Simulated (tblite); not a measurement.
All values are computed: GFN2-xTB (tblite) harmonic vibrations without scaling, gas phase. The method is semi-empirical: single wavenumbers can be off by several per cent or more. Modes of hydrogen on germanium and silicon can be 10 to 20 % off. One conformer each. Open shells enter through the occupations alone, without spin polarisation, and single modes of such species can be off by tens of per cent. Thermal functions are those of the rigid rotor and harmonic oscillator, without mixing of conformers.

Question: Order these by their heat capacity Cp at 200 K, highest first (J/(mol K)).
A. `[GeH3][SiH2]C1CCC1`
B. `[CH2][C@@H](F)/C(C#N)=C/CF` [radical]
C. `[SiH3][GeH2][CH]1CCC1`
D. `C[C@@H]1C[C@@H]1[SiH2][GeH3]`

Answer: B (120.9), D (116.7), C (111.2), A (109.1).

```
                      SMILES  atoms  mass (u)  symmetry number  modes under 300 cm⁻¹  ZPE (kJ/mol)  S translation (J/(mol K))  S rotation  S vibration  S spin      S     Cp
  [CH2][C@@H](F)/C(C#N)=C/CF     15    130.05                1                     8         266.8                      161.3       118.9         92.0     5.8  378.0  120.9
C[C@@H]1C[C@@H]1[SiH2][GeH3]     18    161.99                1                     6         359.5                      164.0       117.1         73.0     0.0  354.1  116.7
       [SiH3][GeH2][CH]1CCC1     18    161.99                1                     6         361.4                      164.0       115.6         75.6     0.0  355.3  111.2
          [GeH3][SiH2]C1CCC1     18    161.99                1                     5         362.9                      164.0       116.4         68.2     0.0  348.6  109.1
```

Entropies and Cp are for 200 K and 1 bar.

Run times: 4 timed runs behind this (GFN2-xTB harmonic vibrations; inputs of 15 to 18 atoms) took 0.36 to 1.1 s of wall time each, on one thread of various Arm Neoverse processors. The hosts were shared, so the times are rough.
